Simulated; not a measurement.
C3H5FSi can be A, `C#CC(F)[SiH3]`, or B, `F/C=C1/C[SiH2]1`.

Program: an electronic-structure code. Geometries: PBE0-D4/def2-TZVP. ΔE: electronic, gas phase. CCSD(T)/CBS is the MP2 limit (def2-TZVPP, def2-QZVPP) plus CCSD(T) − MP2 in def2-TZVPP, frozen cores. DFT in def2-TZVPP. B3LYP here is the variant with VWN-RPA as its local correlation; programs differ in this.

Q: Which is lower in electronic energy at CCSD(T)/CBS, and by how much? (Estimate.)

A: Computed: B, by 20.5 kJ/mol.

Q: Give E(B) − E(A) in kJ/mol with B3LYP-D4, PBE-D4, CCSD(T)/def2-TZVPP, B2PLYP, r2SCAN-D4, B3LYP, HF/def2-TZVPP. (An estimate is asked.)

A: the program gave: B3LYP-D4 -24.6, PBE-D4 -51.0, CCSD(T)/def2-TZVPP -20.4, B2PLYP -19.1, r2SCAN-D4 -45.1, B3LYP -24.2, HF/def2-TZVPP 5.3. The order is the other way round with HF/def2-TZVPP.

Largest T1 diagnostic: 0.013.

In def2-TZVPP, CCSD(T) changes the Hartree–Fock value by −25.7 kJ/mol (the triples alone add −3.5 kJ/mol) and MP2 changes it by −24.8 kJ/mol.

Wall times of runs on species here (10 atoms): PBE-D4/def2-TZVPP single point (2 runs), 2.1 to 3.4 s each; PBE0-D4/def2-TZVP vibrational analysis, 1.9 min. They ran on 4 threads of Arm Neoverse V1. The hosts were shared with other jobs. The program was a development build.
